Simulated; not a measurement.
Bond length: PBE against PBE0 for 6 species with Ga–O bonds (Å; each level at its own relaxed geometries; where no basis is named, def2-TZVP; DFT functionals carry a dispersion term only where D3 is named).

| species | quantity | PBE |
|---|---|---|
| GaCl(OH)2, singlet | mean Ga–O bond | 1.787 |
| Ga(CH3)(OH)2, singlet | mean Ga–O bond | 1.811 |
| GaCl2(OH), singlet | mean Ga–O bond | 1.788 |
| Ga(OH)3, singlet | mean Ga–O bond | 1.798 |
| Ga2H2O2, [OH][GaH][O][Ga] (Cs), singlet | mean Ga–O bond | 1.807 |
| Ga2H4O2 (SMILES [OH][GaH][O][GaH2]), singlet | mean Ga–O bond | 1.804 |

Task: Predict the sign and size of the difference between PBE and PBE0 for these rows.

Result: Over these rows PBE lies above PBE0 in 6 and below it in 0. Mean signed difference +0.023 Å (median +0.023), mean absolute 0.023 Å. Range: +0.023 (GaCl(OH)2, singlet) to +0.024 (Ga2H4O2 (SMILES [OH][GaH][O][GaH2]), singlet); nearest: GaCl(OH)2, singlet; Ga(CH3)(OH)2, singlet; GaCl2(OH), singlet; Ga(OH)3, singlet; Ga2H2O2, [OH][GaH][O][Ga] (Cs), singlet.

```tsv
species	quantity	PBE	PBE0	PBE − PBE0
GaCl(OH)2, singlet	mean Ga–O bond	1.787	1.765	+0.023
Ga(CH3)(OH)2, singlet	mean Ga–O bond	1.811	1.788	+0.023
GaCl2(OH), singlet	mean Ga–O bond	1.788	1.765	+0.023
Ga(OH)3, singlet	mean Ga–O bond	1.798	1.775	+0.023
Ga2H2O2, [OH][GaH][O][Ga] (Cs), singlet	mean Ga–O bond	1.807	1.784	+0.023
Ga2H4O2 (SMILES [OH][GaH][O][GaH2]), singlet	mean Ga–O bond	1.804	1.780	+0.024
```

PBE0 is itself an approximate functional, so these are differences between two approximations. How the rows were picked: each rests on the lowest structure that PBE0 found for a species, here main-group singlets alone whose bonds of this kind lie within 0.06 Å of each other, and only if it has the bonds drawn (isomer and cluster sets apart). 6 such values of this class stand on points that pass the checks (modes over 15 cm⁻¹, clear bonding, no singlet with degenerate open orbitals and, where defined, T1 under 0.022 for singlets or 0.03 for open shells and <S²> within 0.1 of the pure value); species with a large T1 in CCSD(T) are not taken. For 6 of them PBE reaches like points (same bonds, angles within 12°, torsions within 30°, angle sums at three-coordinate atoms within 8°) that pass too. All of them are shown. Differences are taken before rounding.
